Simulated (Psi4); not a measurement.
Here is a job for Psi4.
```
memory 2 GB

molecule mol {
0 1
C    -2.378302   -0.772321   -0.872983
C    -1.727754   -0.245839    0.403468
N    -0.305525   -0.216848    0.240356
C     0.337230    0.852421    0.360192
C     1.825888    0.881100    0.175530
N     2.434426   -0.391802   -0.152956
H    -2.194841   -0.087975   -1.698419
H    -3.451079   -0.873806   -0.731486
H    -1.958832   -1.741892   -1.127191
H    -2.138101    0.746067    0.660456
H    -1.940740   -0.936310    1.226122
H    -0.133160    1.818765    0.607851
H     2.063304    1.597154   -0.620247
H     2.283873    1.259890    1.096949
H     2.215998   -1.061349    0.578590
H     2.008907   -0.752162   -1.001667
}

set {
  basis sto-3g
  reference rks
}

energy('pbe')
print_variables()
```

Task: Predict the nuclear repulsion energy from PBE/STO-3G in Psi4.

Result: 237.3081 Eh

Task: Predict the total energy from PBE/STO-3G.

Result: -264.2039 Eh

Task: Give the number of basis functions at the level PBE/STO-3G.

Result: 40

Task: What is the computed dipole moment (PBE/STO-3G)?

Result: 2.08 D
